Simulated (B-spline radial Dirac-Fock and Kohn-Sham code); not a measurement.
**Internal conversion coefficients of Fl at 2200 keV**

Z = 114 (flerovium), transition energy 2200 keV. Model: a Dirac-Hartree-Slater potential of the neutral atom with a Latter tail (no hole, which puts coefficients of high multipoles low close above an edge), finite nucleus with surface currents. Program: a radial B-spline solver. Subshells that would emit electrons below 1 keV are left out, and so is internal pair formation.

```
subshell  electron energy (keV)        E2        E5        M1        M2        M3
       K                1998.38   0.00702    0.0337    0.0204    0.0487    0.0665
      L1                2158.55   0.00149    0.0106   0.00448    0.0115    0.0172
      L2                2159.45  0.000592   0.00935   0.00109   0.00289   0.00515
      L3                2171.57  2.11e-05  0.000257  9.08e-06  3.87e-05  0.000184
      M1                2188.81  0.000371   0.00285   0.00111   0.00289   0.00441
      M2                2189.28  0.000166   0.00275  0.000304  0.000817   0.00148
      M3                2192.23  6.54e-06  8.47e-05  2.76e-06  1.22e-05  6.05e-05
      M4                2193.01  8.02e-08  4.72e-06  1.93e-08  1.88e-07  1.33e-06
      M5                2193.50  6.45e-08  4.09e-07  4.38e-08  5.80e-08  8.73e-08
      N1                2196.76  0.000110  0.000856  0.000328  0.000856   0.00131
      N2                2197.00  4.96e-05  0.000827  9.03e-05  0.000244  0.000442
      N3                2197.84  2.00e-06  2.63e-05  8.39e-07  3.75e-06  1.88e-05
      N4                2198.23  2.93e-08  1.74e-06  7.04e-09  6.88e-08  4.89e-07
      N5                2198.36  2.34e-08  1.50e-07  1.58e-08  2.10e-08  3.17e-08
      N6                2198.87  2.15e-11  3.71e-10  9.84e-12  1.87e-11  5.31e-11
      N7                2198.91  8.06e-11  2.58e-10  6.32e-11  7.50e-11  9.69e-11
   total                          0.00990    0.0620    0.0280    0.0683    0.0974
```

Q: For a pure M1 transition, what fraction of decays emits a photon?

A: 1/(1 + α) = 0.973 with the total α = 0.0280; the total includes the outer subshells that are not listed, and pair formation is not counted.

Values without a named source are computed, but for edge energies of neutral atoms, which are taken from tables.
